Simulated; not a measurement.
Born–Oppenheimer molecular dynamics of CH$_{7}$BO$_{4}$Si (14 atoms, charge 0, multiplicity 1). It goes on from the last frame of an earlier run, with new velocities.

The calculation used RKS B3LYP-D4/STO-3G.

```
ensemble                      : NVE (velocity Verlet)
time step                     : 1 fs
steps asked                   : 396
starting velocities drawn for : 500 K
seed                          : 926389
```

Frames 1 fs apart, positions in Å, forces in eV/Å.

Velocities at 130.0 fs (Å/ps):

```
B -3.17 1.48 -10.89
C 10.05 0.43 8.40
O -2.15 -0.62 1.84
O 0.67 -5.19 -3.14
Si -3.89 0.62 1.90
O -6.75 2.97 -1.64
O 4.97 4.03 -2.08
H -0.65 4.76 -1.00
H -29.19 -19.21 -10.25
H 12.58 -24.29 50.93
H 3.06 1.24 -25.86
H 42.47 -52.33 -0.85
H 29.04 -18.12 -9.58
H 16.96 50.81 39.96
```

```xyz
14
Properties=species:S:1:pos:R:3:forces:R:3 time_fs=130.0 energy_less_start_eV=-0.380 T=740
B -0.435 -1.844 -0.759 1.01 0.01 1.02
C 0.228 -0.716 0.191 -0.59 -1.77 0.66
O 0.399 -1.041 1.558 -0.46 0.31 0.67
O -1.414 -0.667 -0.286 1.26 0.04 -0.91
Si 0.745 0.985 -0.191 -2.11 2.36 -2.13
O -0.508 1.839 -1.087 0.38 -0.74 1.34
O 0.777 1.650 1.389 -0.10 0.16 1.49
H -0.649 -2.875 -0.218 -0.21 0.37 -0.15
H -0.098 -1.913 -1.876 -0.51 0.46 -0.20
H 0.547 -0.137 2.142 -0.11 -0.41 -1.87
H -1.794 -1.014 0.566 -1.06 -0.76 1.24
H 1.871 1.011 -1.071 1.09 0.20 0.47
H -0.040 2.139 -1.932 0.32 0.12 -0.44
H -0.188 1.915 1.706 1.09 -0.34 -1.20
14
Properties=species:S:1:pos:R:3:forces:R:3 time_fs=131.0 energy_less_start_eV=-0.249 T=660
B -0.438 -1.842 -0.769 0.92 0.07 1.52
C 0.238 -0.717 0.199 -0.82 -1.73 0.30
O 0.397 -1.042 1.560 -0.36 -0.04 1.01
O -1.413 -0.672 -0.290 1.62 0.40 -1.60
Si 0.741 0.986 -0.189 -1.36 2.30 -2.37
O -0.514 1.842 -1.088 1.08 -0.51 0.45
O 0.782 1.654 1.387 -0.18 0.35 1.70
H -0.650 -2.869 -0.220 -0.20 0.32 -0.15
H -0.130 -1.930 -1.887 -0.34 0.54 -0.34
H 0.559 -0.164 2.184 -0.22 -0.34 -2.20
H -1.796 -1.017 0.546 -1.37 -1.06 1.93
H 1.919 0.960 -1.069 0.19 0.34 0.99
H -0.009 2.121 -1.944 -0.27 -0.08 0.28
H -0.166 1.965 1.740 1.32 -0.56 -1.50
14
Properties=species:S:1:pos:R:3:forces:R:3 time_fs=132.0 energy_less_start_eV=-0.182 T=616
B -0.440 -1.841 -0.778 0.86 0.15 1.78
C 0.247 -0.718 0.208 -1.02 -1.66 -0.11
O 0.395 -1.042 1.563 -0.32 -0.61 1.08
O -1.411 -0.677 -0.294 1.30 0.26 -0.94
Si 0.736 0.988 -0.188 -0.67 2.16 -2.38
O -0.520 1.845 -1.089 1.68 -0.36 -0.26
O 0.786 1.658 1.387 0.18 0.30 1.59
H -0.654 -2.859 -0.223 -0.19 0.18 -0.12
H -0.165 -1.941 -1.902 -0.19 0.60 -0.37
H 0.569 -0.193 2.205 -0.25 0.01 -2.17
H -1.811 -1.029 0.545 -1.05 -0.81 1.29
H 1.968 0.912 -1.058 -0.57 0.52 1.33
H 0.019 2.103 -1.953 -0.78 -0.17 0.82
H -0.131 2.008 1.760 1.02 -0.58 -1.54
14
Properties=species:S:1:pos:R:3:forces:R:3 time_fs=133.0 energy_less_start_eV=-0.158 T=598
B -0.441 -1.839 -0.786 0.84 0.23 1.79
C 0.255 -0.721 0.217 -1.20 -1.56 -0.53
O 0.392 -1.043 1.566 -0.38 -1.36 0.83
O -1.408 -0.682 -0.299 0.56 -0.16 0.48
Si 0.731 0.990 -0.188 -0.12 1.96 -2.12
O -0.525 1.847 -1.090 2.04 -0.35 -0.58
O 0.791 1.663 1.387 0.95 -0.06 1.14
H -0.659 -2.848 -0.228 -0.17 -0.02 -0.06
H -0.201 -1.948 -1.920 -0.07 0.64 -0.24
H 0.576 -0.223 2.205 -0.17 0.64 -1.75
H -1.837 -1.050 0.555 -0.32 -0.21 -0.08
H 2.012 0.869 -1.035 -1.11 0.70 1.46
H 0.040 2.083 -1.954 -1.07 -0.14 0.96
H -0.087 2.047 1.765 0.23 -0.33 -1.29
14
Properties=species:S:1:pos:R:3:forces:R:3 time_fs=134.0 energy_less_start_eV=-0.113 T=570
B -0.441 -1.837 -0.792 0.82 0.30 1.59
C 0.263 -0.726 0.225 -1.36 -1.45 -0.95
O 0.389 -1.045 1.570 -0.51 -2.20 0.32
O -1.405 -0.686 -0.304 -0.16 -0.52 1.71
Si 0.726 0.994 -0.189 0.24 1.72 -1.66
O -0.529 1.849 -1.091 2.10 -0.46 -0.45
O 0.797 1.667 1.388 1.94 -0.68 0.48
H -0.667 -2.837 -0.233 -0.15 -0.23 -0.01
H -0.239 -1.948 -1.940 0.04 0.67 0.00
H 0.582 -0.246 2.188 0.00 1.48 -1.04
H -1.865 -1.072 0.566 0.36 0.33 -1.24
H 2.046 0.832 -0.997 -1.41 0.86 1.41
H 0.050 2.062 -1.946 -1.07 0.02 0.67
H -0.040 2.082 1.758 -0.83 0.17 -0.84
14
Properties=species:S:1:pos:R:3:forces:R:3 time_fs=135.0 energy_less_start_eV=-0.081 T=554
B -0.441 -1.835 -0.796 0.76 0.32 1.30
C 0.269 -0.731 0.233 -1.51 -1.34 -1.36
O 0.386 -1.048 1.574 -0.64 -2.82 -0.14
O -1.402 -0.692 -0.307 -0.61 -0.66 2.35
Si 0.722 0.997 -0.191 0.41 1.43 -1.09
O -0.532 1.851 -1.093 1.86 -0.64 0.07
O 0.803 1.671 1.390 2.64 -1.29 -0.06
H -0.675 -2.828 -0.238 -0.10 -0.39 0.02
H -0.276 -1.941 -1.960 0.15 0.66 0.30
H 0.588 -0.255 2.162 0.19 2.20 -0.33
H -1.889 -1.091 0.564 0.77 0.64 -1.79
H 2.066 0.804 -0.946 -1.49 0.99 1.19
H 0.050 2.041 -1.931 -0.78 0.25 0.00
H -0.001 2.119 1.742 -1.65 0.66 -0.45
14
Properties=species:S:1:pos:R:3:forces:R:3 time_fs=136.0 energy_less_start_eV=-0.162 T=606
B -0.440 -1.833 -0.800 0.64 0.29 1.04
C 0.274 -0.738 0.239 -1.65 -1.22 -1.76
O 0.382 -1.053 1.578 -0.59 -2.70 -0.15
O -1.399 -0.697 -0.309 -0.72 -0.55 2.35
Si 0.717 1.002 -0.192 0.37 1.09 -0.52
O -0.533 1.852 -1.095 1.44 -0.82 0.81
O 0.812 1.675 1.391 2.48 -1.46 -0.13
H -0.685 -2.822 -0.242 -0.04 -0.46 0.00
H -0.311 -1.928 -1.978 0.28 0.62 0.55
H 0.596 -0.243 2.132 0.23 2.26 -0.05
H -1.907 -1.104 0.545 0.84 0.67 -1.71
H 2.072 0.785 -0.884 -1.32 1.06 0.84
H 0.043 2.022 -1.917 -0.32 0.48 -0.86
H 0.022 2.162 1.723 -1.64 0.74 -0.41
14
Properties=species:S:1:pos:R:3:forces:R:3 time_fs=137.0 energy_less_start_eV=-0.341 T=714
B -0.438 -1.830 -0.802 0.46 0.20 0.86
C 0.278 -0.745 0.245 -1.77 -1.11 -2.11
O 0.378 -1.059 1.581 -0.29 -1.63 0.34
O -1.397 -0.703 -0.310 -0.45 -0.17 1.73
Si 0.712 1.006 -0.194 0.11 0.73 0.02
O -0.533 1.853 -1.096 1.06 -0.91 1.36
O 0.822 1.677 1.392 1.48 -1.04 0.21
H -0.695 -2.822 -0.247 0.03 -0.43 -0.07
H -0.344 -1.910 -1.990 0.43 0.55 0.70
H 0.606 -0.210 2.102 0.04 1.48 -0.26
H -1.916 -1.111 0.510 0.54 0.40 -1.01
H 2.065 0.776 -0.813 -0.89 1.06 0.38
H 0.032 2.008 -1.911 0.06 0.62 -1.51
H 0.029 2.212 1.699 -0.79 0.24 -0.65
14
Properties=species:S:1:pos:R:3:forces:R:3 time_fs=138.0 energy_less_start_eV=-0.464 T=789
B -0.436 -1.827 -0.804 0.23 0.05 0.80
C 0.280 -0.753 0.248 -1.87 -1.01 -2.34
O 0.374 -1.067 1.585 0.13 -0.05 0.87
O -1.395 -0.709 -0.310 0.20 0.47 0.61
Si 0.708 1.011 -0.196 -0.33 0.36 0.52
O -0.533 1.853 -1.097 1.00 -0.83 1.31
O 0.832 1.679 1.393 0.22 -0.34 0.59
H -0.704 -2.825 -0.253 0.12 -0.30 -0.17
H -0.373 -1.886 -1.995 0.58 0.44 0.71
H 0.616 -0.162 2.069 -0.27 0.28 -0.55
H -1.920 -1.114 0.465 -0.15 -0.14 0.19
H 2.049 0.778 -0.739 -0.20 0.99 -0.15
H 0.022 1.999 -1.919 0.07 0.60 -1.52
H 0.029 2.264 1.669 0.27 -0.52 -0.87
14
Properties=species:S:1:pos:R:3:forces:R:3 time_fs=139.0 energy_less_start_eV=-0.435 T=774
B -0.434 -1.824 -0.805 0.01 -0.14 0.83
C 0.281 -0.762 0.250 -1.93 -0.92 -2.42
O 0.370 -1.074 1.590 0.51 1.46 1.08
O -1.393 -0.715 -0.309 0.94 1.16 -0.54
Si 0.703 1.016 -0.198 -0.83 0.02 0.95
O -0.533 1.853 -1.096 1.23 -0.58 0.63
O 0.843 1.680 1.395 -0.79 0.23 0.73
H -0.712 -2.831 -0.260 0.21 -0.13 -0.28
H -0.396 -1.857 -1.994 0.71 0.32 0.57
H 0.623 -0.112 2.031 -0.54 -0.81 -0.59
H -1.926 -1.118 0.421 -0.95 -0.76 1.42
H 2.032 0.789 -0.667 0.66 0.86 -0.68
H 0.013 1.997 -1.942 -0.27 0.44 -0.86
H 0.032 2.311 1.631 1.03 -1.15 -0.84
14
Properties=species:S:1:pos:R:3:forces:R:3 time_fs=140.0 energy_less_start_eV=-0.337 T=716
B -0.432 -1.821 -0.805 -0.15 -0.36 0.87
C 0.280 -0.772 0.249 -1.94 -0.81 -2.34
O 0.366 -1.081 1.595 0.76 2.59 0.93
O -1.391 -0.720 -0.309 1.14 1.48 -0.89
Si 0.698 1.021 -0.199 -1.16 -0.32 1.26
O -0.531 1.852 -1.095 1.48 -0.27 -0.30
O 0.853 1.682 1.397 -1.35 0.48 0.58
H -0.719 -2.838 -0.270 0.29 0.02 -0.37
H -0.413 -1.826 -1.987 0.83 0.19 0.32
H 0.626 -0.069 1.987 -0.68 -1.52 -0.33
H -1.940 -1.129 0.392 -1.25 -0.98 1.85
H 2.021 0.808 -0.601 1.40 0.71 -1.09
H 0.001 1.999 -1.973 -0.67 0.22 0.08
H 0.044 2.348 1.585 1.30 -1.42 -0.58
14
Properties=species:S:1:pos:R:3:forces:R:3 time_fs=141.0 energy_less_start_eV=-0.288 T=684
B -0.430 -1.819 -0.804 -0.23 -0.61 0.86
C 0.278 -0.783 0.247 -1.87 -0.65 -2.12
O 0.363 -1.085 1.601 0.87 3.27 0.53
O -1.387 -0.724 -0.309 0.42 1.20 -0.13
Si 0.692 1.026 -0.200 -1.01 -0.70 1.38
O -0.529 1.852 -1.095 1.54 0.03 -1.04
O 0.863 1.684 1.400 -1.46 0.35 0.22
H -0.722 -2.846 -0.283 0.34 0.11 -0.42
H -0.421 -1.793 -1.977 0.91 0.07 0.02
H 0.622 -0.041 1.941 -0.71 -1.87 0.13
H -1.967 -1.150 0.380 -0.68 -0.56 1.20
H 2.023 0.834 -0.545 1.72 0.60 -1.32
H -0.017 2.003 -2.003 -0.90 0.02 0.85
H 0.068 2.371 1.533 1.07 -1.27 -0.16
```

Of the whole run (396 fs, mean temperature of the second half 747 K): The conserved energy stayed within 1.3 meV per atom of its start (net change -0.38 meV per atom), so the integration is sound. The system heated up, since it started high on the potential surface and ran downhill. A run of 0.4 ps of so small a system gives no equilibrium averages. Limits of this set-up: minimal basis.

Time of the run: 15 min on 1 thread of AMD EPYC 7B13 (Zen 3), with other jobs on the host, peak memory 0.13 GiB.
